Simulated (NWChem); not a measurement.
C2H6ClF2InO; SMILES of its parts COC.[F][In]([F])[Cl]

```xyz
13

In     0.0020    -0.4111     0.3817
F     -1.7057    -0.0035     1.2543
F      1.7172    -0.0017     1.2389
Cl    -0.0059    -2.0743    -1.2507
C     -1.2116     2.3105    -0.8206
O     -0.0032     1.6032    -0.5891
C      1.2032     2.3098    -0.8335
H     -1.3623     2.4747    -1.8999
H     -2.0208     1.7001    -0.4000
H     -1.1834     3.2794    -0.2964
H      1.1806     3.2793    -0.3102
H      1.3431     2.4727    -1.9143
H      2.0164     1.6996    -0.4202
```
Atoms are numbered in this order, from 1.

All runs: NWChem. The geometry was optimised at PBE0/def2-SVP (def2 core potentials past Kr). Not confirmed as a minimum by frequencies.

What does the run give for B3LYP/3-21G, non-relativistic? Quantities: highest occupied level (eV); orbital gap (eV); dipole (D).


```yaml
highest occupied level (eV): -8.24
orbital gap (eV): 6.57
dipole (D): 5.95
```
